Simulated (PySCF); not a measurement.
Species: C8H11F3.
SMILES with atom numbers: `[CH2:1]=[CH:2][C@H:3]([CH2:4][C:5]([F:6])([F:7])[F:8])[C:9](=[CH2:10])[CH3:11]` (hydrogens: H12, H13 on C1; H14 on C2; H15 on C3; H16, H17 on C4; H18, H19 on C10; H20, H21, H22 on C11)

A GFN2-xTB structure was refined with PBE0-D3(BJ)/def2-SVP geometry optimisation, gas phase in PySCF 2.14.0. Its GFN2-xTB values:

```
  coordinate  GFN2-xTB
       C1=C2   1.319 Å
      C1–H12   1.076 Å
      C1–H13   1.078 Å
       C2–C3   1.506 Å
      C2–H14   1.082 Å
       C3–C4   1.535 Å
       C3–C9   1.517 Å
      C3–H15   1.095 Å
       C4–C5   1.515 Å
      C4–H16   1.092 Å
      C4–H17   1.091 Å
       C5–F6   1.346 Å
      C9=C10   1.323 Å
     C10–H18   1.077 Å
     C10–H19   1.075 Å
     C11–H20   1.090 Å
    C1–C2–C3    124.1°
    C2–C3–C4    110.8°
    C2–C3–C9    107.9°
    C3–C4–C5    111.6°
   C3–C9–C11    113.6°
    C4–C5–F6    111.4°
    C4–C5–F7    112.9°
    F6–C5–F7    106.1°
 C1–C2–C3–C4     -127°
 C2–C3–C4–C5       69°
C2–C3–C9–C10       97°
```

Task: How do these coordinates change at the PBE0-D3(BJ)/def2-SVP level?

Result: 
```tsv
coordinate	PBE0-D3(BJ)/def2-SVP (Å or °)	change
C10–H19	1.092	+0.017
C1–H13	1.095	+0.017
C1–H12	1.093	+0.017
C10–H18	1.093	+0.016
C9=C10	1.338	+0.015
C2–H14	1.097	+0.015
C1=C2	1.332	+0.013
C11–H20	1.103	+0.013
C4–H17	1.101	+0.010
C3–H15	1.104	+0.009
C3–C4	1.526	-0.009
C4–C5	1.507	-0.008
C4–H16	1.100	+0.008
C5–F6	1.339	-0.007
C3–C9	1.520	+0.003
C2–C3	1.507	+0.001
C3–C4–C5	114.3	+2.7
C2–C3–C4	112.1	+1.3
C2–C3–C9	109.1	+1.2
C4–C5–F7	111.7	-1.2
F6–C5–F7	107.2	+1.1
C4–C5–F6	110.4	-1.0
C3–C9–C11	114.6	+1.0
C1–C2–C3	125.0	+0.9
C2–C3–C9–C10	107	+10
C1–C2–C3–C4	-123	+4
C2–C3–C4–C5	68	-1
```

The energy falls by 0.088 eV over 14 energy and gradient evaluations, the largest force component goes from 0.0145 to 2.1e-04 Eh/bohr, and the atoms move by 0.135 Å rms after alignment. Among the bonds, C1–H12, C1–H13, C10–H18 and C10–H19 change most and about equally (+0.016 to +0.017 Å). Bonds longer at the end by more than 0.005 Å: 13 of 21; shorter: 4. Among the dihedrals that turn most is C2–C3–C9–C10, from 97° to 107°. Rotational constants go from 1689, 697.2, 591.9 to 1658, 701.6, 581.4 MHz.

The run used 209 basis functions and 93 SCF cycles in all.

PBE0-D3(BJ)/def2-SVP frequencies: not computed here. The numbers are those of one conformer.

Time and hardware: the PBE0-D3(BJ)/def2-SVP geometry optimisation behind this (22 atoms in its input) took 7.8 min of wall time on one thread (processor not recorded).
